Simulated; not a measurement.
Reactions of CH$_{7}$NOSSi, SMILES `C[Si](N)(O)S`.

Isolated molecules relaxed with PBE0-D4/def2-TZVP; ΔE leaves out vibrations. CBS: MP2 limit from def2 TZ/QZ plus the TZ coupled-cluster correction, frozen cores. This one scheme is used for every species. For Ga outer-core shells are correlated without core-valence functions, which leaves a few kJ/mol of doubt a bond. Scalar relativity is left out up to krypton. One conformer a species, not always the lowest.

```
                                                           reaction  MP2/CBS(def2) (kJ/mol)  CCSD/CBS(def2) (kJ/mol)  CCSD(T)/CBS(def2) (kJ/mol)
                       `C[Si](N)(O)S` + HCl → `C[Si](N)(S)Cl` + H₂O                     -13                       -6                          -8
            `C[Si](N)(O)S` + `O[SiH3]` → `C[Si](N)(O)O[SiH3]` + H₂S                     -67                      -76                         -72
`C[Si](N)(O)S` + `S[SiH2][GaH2]` → `N[Si](O)(S)S` + `C[SiH2][GaH2]`                       0                        1                           0
                        `C[Si](N)(O)S` + H–F → `C[Si](O)(F)S` + NH₃                     -84                      -89                         -87
                    `C[Si](N)(O)S` + `C=N` → `N=C[Si](N)(O)S` + CH₄                      -9                       -6                          -9
                  `C[Si](N)(O)S` + SiH₄ → `C[Si](O)([SiH3])S` + NH₃                      72                       70                          67
```

Largest T1 diagnostic: 0.013, for `S[SiH2][GaH2]`.

Wall-clock times of runs on species here (2 to 15 atoms): PBE0-D4/def2-TZVP vibrational analysis (14 runs), 0.8 s to 3 min each on 2 to 4 threads; PBE0-D4/def2-TZVP relaxation (18 runs), 0.6 s to 2.5 min each on 2 to 4 threads, plus one NVIDIA H100 GPU for 2 of the runs. They ran on various AMD EPYC and Arm Neoverse processors (where recorded). Some hosts and some GPUs were shared with other jobs. The program was a development build.
